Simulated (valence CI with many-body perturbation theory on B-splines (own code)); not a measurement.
The numbers below are computed, except where a source is named.
A CI+MBPT run for Rn²¹⁺

Level of theory: configuration interaction combined with many-body perturbation theory (CI+MBPT): five valence electrons over a frozen Dirac-Fock core [Kr] 4d10 4f14, radial functions for each j: 6 s, 6 p, 5 d, 3 f, 1 g, with the one-electron correlation potential Σ1 (screened to all orders), the two-electron term Σ2, the three-electron term Σ3, Breit, model QED; selected single and double excitations, second order for the rest, scaled by the run's own slope (own B-spline code, finite nucleus).

Command, and the settings that its task file holds:

```sh
python run_cv.py task.json out
```

```
atom Rn  Z=86  mass_number=222  rms_radius_fm=5.6915
core [Kr] 4d10 4f14
valence 5s2 5p3
avg = 1
basis = S
breit = 1
cap = 10000
capref = 1200
cscale = 1
de = 0.0
dress = 0
eps = 2e-08
extrap = 1
h = 0.27
hh = 1
l2 = 3
lcore = 6
maxit = 3
n2 = 5
natural = 1
nlev = 20
nno = [3, 3, 3, 2, 1]
nroot = 26
nsp = [3, 3, 2, 1, 0]
pt2 = 1
qed = 1
rpa = 1
s1 = 1
s2 = 1
s3 = 1
screen = 1
tol = 2e-05
whole = 1
```

It took 78 s on 1 thread of Arm Neoverse V2, with other jobs on the host.

Log. The first blocks belong to the next ion, which gives the ionisation energy. Fields: 2J, parity (1 odd), roots, reference size, generating configurations, candidates as configurations/state functions, variational space P, stored matrix elements, Davidson steps; e2 is the range of second-order energies in hartree. The first line gives the box (bohr), its intervals, the orbitals and the steps of their self-consistent field. Window is the range of levels sought, series limit the energy at which the first omitted orbital would enter, core excitation an estimate of the first excitation out of the core, left out the lowest levels not solved, and shifts from estimates the range by which levels moved from their first estimate, all in cm⁻¹.

```
rmax 6.8 intervals 60 orbitals 36 references ['5s2 5p3', '5s 5p4', '5s2 5p2 5d', '5p5', '5s 5p3 5d'] scf 5 t 1.1
2J=0 par=0 roots 2 ref 16 generators 6 cand 2468/3820 P 722/999 nnz 0 it 0
2J=0 par=0 roots 2 ref 16 generators 13 cand 4294/7464 P 1373/2064 nnz 0 it 3
   second order: generators 26 cand 6441/11827 e2 -0.00002 -0.00001
reference levels 430, estimated 15, window 723568 1/cm; series limit 2291179, core excitation 904460
2J=3 par=1 roots 3 ref 47 generators 9 cand 4871/42653 P 942/3565 nnz 1.8e+06 it 3
2J=3 par=1 roots 3 ref 47 generators 19 cand 9667/103265 P 2007/10000 nnz 9.3e+06 it 3
   second order: generators 39 cand 16006/209214 e2 -0.00012 -0.00008
2J=5 par=1 roots 1 ref 44 generators 3 cand 3683/36758 P 724/3558 nnz 2.2e+06 it 3
2J=5 par=1 roots 1 ref 44 generators 12 cand 8134/89711 P 1413/8613 nnz 8.5e+06 it 3
   second order: generators 23 cand 12985/185767 e2 -0.00013 -0.00013
2J=1 par=1 roots 1 ref 30 generators 4 cand 3196/15224 P 937/3203 nnz 1.5e+06 it 3
2J=1 par=1 roots 1 ref 30 generators 13 cand 8487/53626 P 1558/5602 nnz 2.9e+06 it 3
   second order: generators 20 cand 10700/73444 e2 -0.00008 -0.00008
2J=3 par=0 roots 2 ref 61 generators 9 cand 5741/53123 P 879/3581 nnz 1.4e+06 it 3
2J=3 par=0 roots 2 ref 61 generators 18 cand 9932/94217 P 2010/9999 nnz 9.1e+06 it 3
   second order: generators 37 cand 14981/178777 e2 -0.00035 -0.00016
2J=5 par=0 roots 2 ref 63 generators 9 cand 6309/72597 P 786/3585 nnz 1.5e+06 it 3
2J=5 par=0 roots 2 ref 63 generators 17 cand 9199/107744 P 1838/9993 nnz 9.8e+06 it 3
   second order: generators 32 cand 15640/212544 e2 -0.00035 -0.00026
left out: unestimated 1044914, estimated 805885, shifts from estimates -102 to 12
operators 6.2
```

The Davidson iterations stopped at their limit. The settings are bad on purpose, so the numbers may not be properties of the ion.

No measured spectrum was set against this ion. As an estimate, levels hold to about 250 cm⁻¹ or 0.2 % of their energy and the worst to 1 %, as in measured heavy ions of charge 2 to 7; those with d or f electrons hold less well. The list stops below the first excitations out of the core.

```yaml
Valence_energy: -124.0478 hartree
Ionisation_energy: "559.95 eV (NIST: 580 ± 30 eV (theoretical))"
Reference_configurations_for_the_orbitals: 5s2 5p3, 5s 5p4, 5s2 5p2 5d, 5p5, 5s 5p3 5d
Radial_orbitals: 36
Box_radius: 6.788 bohr
Largest_variational_space: 10000
Lowest_levels: (5s^2 5p1/2^2 5p3/2) J=3/2 0, (5s^2 5p1/2 5p3/2^2) J=3/2 309820, (5s^2 5p1/2 5p3/2^2) J=5/2 333010, (5s^2 5p1/2 5p3/2^2) J=1/2 362300, (5s^2 5p3/2^3) J=3/2 676700, (5s^2 5p1/2^2 5d3/2) J=3/2 677990 cm⁻¹
```

Levels are named by their leading jj configuration (3d3/2^4 stands for four electrons in 3d with j = 3/2), which in mixed levels can hold well under half, so a name can repeat and another be missing.
